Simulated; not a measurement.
Ca2+, configuration [Ar]. All-electron calculation, scalar-relativistic Kohn-Sham, MS2 meta-GGA, spin-polarised, spherical densities, finite nucleus; meta-GGA in the generalised Kohn-Sham scheme; Fermi nuclear charge, rms radius 3.4776 fm. Program: a radial shooting solver on a logarithmic mesh with Libxc functionals.

Unscreened Slater integrals over Kohn-Sham orbitals (eV). They are taken over the spin-up orbitals. Empty in this configuration: 3d.

F0(3p,3p): 19.561
F2(3p,3p): 9.8872
F0(3p,3s): 20.365
G1(3p,3s): 13.596
F0(3p,2p): 26.561
F2(3p,2p): 4.8560
G0(3p,2p): 1.8956
G2(3p,2p): 1.9384
F0(3p,2s): 26.177
G1(3p,2s): 1.4534
F0(3p,3d): 16.381
F2(3p,3d): 7.5845
G1(3p,3d): 9.4524
G3(3p,3d): 5.6395
F0(3s,3s): 21.277
F0(3s,2p): 28.213
G1(3s,2p): 2.1592
F0(3s,2s): 27.900
G0(3s,2s): 1.7351
F0(3s,3d): 16.911
G2(3s,3d): 7.0199
F0(2p,2p): 76.044
F2(2p,2p): 35.575
F0(2p,2s): 71.193
G1(2p,2s): 41.782
F0(2p,3d): 20.169
F2(2p,3d): 2.8858
G1(2p,3d): 1.8170
G3(2p,3d): 1.0232
F0(2s,2s): 68.005
F0(2s,3d): 20.134
G2(2s,3d): 1.5645
F0(3d,3d): 14.218
F2(3d,3d): 6.5099
F4(3d,3d): 4.0366

Timing: the run behind this needed 0.09 s of wall time on one thread (processor not recorded).
